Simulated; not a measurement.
Gas-phase electronic energies from the program, PBE0-D4/def2-TZVP geometries. CCSD(T)/CBS adds triple-zeta CCSD(T) − MP2 to the extrapolated MP2 energy (def2 sets, frozen cores). This one scheme is used for every species. DFT in def2-TZVPP. For Ga outer-core shells are correlated without core-valence functions, which leaves a few kJ/mol of doubt a bond. Scalar relativity is left out up to krypton. One conformer a species, not always the lowest.

`[CH3][AlH][CH2][GaH2]` + `B1CN1` → `[GaH2][N]1BC1` + `[CH3][AlH][CH3]`  (ligand exchange at a Ga–C bond)

`[CH3][AlH][CH2][GaH2]`:

```xyz
12

C     0.992    0.935   -1.732
Al   -0.230    1.069   -0.216
C    -0.058   -0.105    1.326
Ga   -0.939   -1.841    1.174
H     0.440    0.753   -2.660
H     1.535    1.875   -1.882
H     1.731    0.138   -1.619
H    -1.413    2.135   -0.243
H    -0.476    0.412    2.196
H     1.011   -0.297    1.471
H    -0.173   -3.050    0.520
H    -2.420   -2.026    1.666
```

`B1CN1`:

Cartesian coordinates in Å:
```
B -0.161 -0.692 -0.638
C 0.548 0.076 0.522
N -0.656 0.480 -0.212
H -0.309 -1.581 -1.405
H 0.411 -0.213 1.564
H 1.447 0.666 0.348
H -1.281 1.263 -0.178
```

`[GaH2][N]1BC1`:

Cartesian coordinates in Å:
```
Ga 1.502 -0.849 0.618
N 0.054 0.159 0.106
B -0.720 1.283 0.085
C -1.173 0.068 -0.741
H 2.506 -0.148 1.585
H 1.590 -2.297 0.043
H -0.801 2.385 0.510
H -1.948 -0.611 -0.389
H -1.010 0.010 -1.817
```

`[CH3][AlH][CH3]`:

Z-matrix (Å, degrees):
```
C
Al 1 1.954
H 1 1.092 2 113.4
H 1 1.095 2 111.1 3 121.8
H 1 1.096 2 110.4 3 -120.9
C 2 1.954 1 121.2 3 -176.1
H 2 1.595 1 120.2 3 4.5
H 6 1.096 2 110.5 1 -117.3
H 6 1.093 2 113.4 1 3.7
H 6 1.095 2 111.0 1 125.4
```

Problem. Is it downhill or uphill in electronic energy at CCSD(T)/CBS, and by how much? (Best estimate.)

Solution. The calculation gave: Downhill: ΔE = -52.5 kJ/mol.

Problem. What do these levels give: revPBE-D4, PBE-QIDH, MP2/def2-SVP, MP2/def2-TZVPP, CCSD(T)/def2-TZVPP, HF/def2-QZVPP? (Best estimate.)

Solution. The calculation gave: revPBE-D4 -52.3, PBE-QIDH -54.2, MP2/def2-SVP -61.2, MP2/def2-TZVPP -58.4, CCSD(T)/def2-TZVPP -56.5, HF/def2-QZVPP -70.6 kJ/mol.

Largest T1 diagnostic among the species: 0.014.

At CCSD(T), def2-SVP lies −6.4 kJ/mol from the extrapolated value and def2-TZVPP −4.0 kJ/mol. Leaving LDA and LC-ωPBE aside and taking each functional with its dispersion term where it has one, the values, not all of them listed here, spread over 10.9 kJ/mol, from B2PLYP to PBE-D4. LDA lies +6.6 kJ/mol from PBE without D4. In def2-TZVPP, CCSD(T) changes the Hartree–Fock value by +13.5 kJ/mol (the triples alone add +1.3 kJ/mol) and MP2 changes it by +11.5 kJ/mol.

Wall times of runs on species here (7 to 12 atoms): revPBE-D4/def2-TZVPP single point (4 runs), 0.86 to 3 s each on 2 threads; PBE0-D4/def2-TZVPP single point (4 runs), 1.1 to 4.8 s each on 2 threads; CCSD(T)/def2-SVP single point (4 runs), 0.65 to 9.5 s each on 2 threads; MP2/def2-QZVPP single point (3 runs), 6.5 to 29 s each on 2 threads, plus one NVIDIA H100 GPU for one of the runs; PBE0-D4/def2-TZVP relaxation (4 runs), 7 to 94 s each on 2 threads, plus one NVIDIA H100 GPU for one of the runs; CCSD(T)/def2-QZVPP single point, 8.6 min on 2 threads. They ran on various AMD EPYC, Arm Neoverse and Intel Xeon processors (where recorded). Some hosts and some GPUs were shared, so the times are rough. The program was a development build.
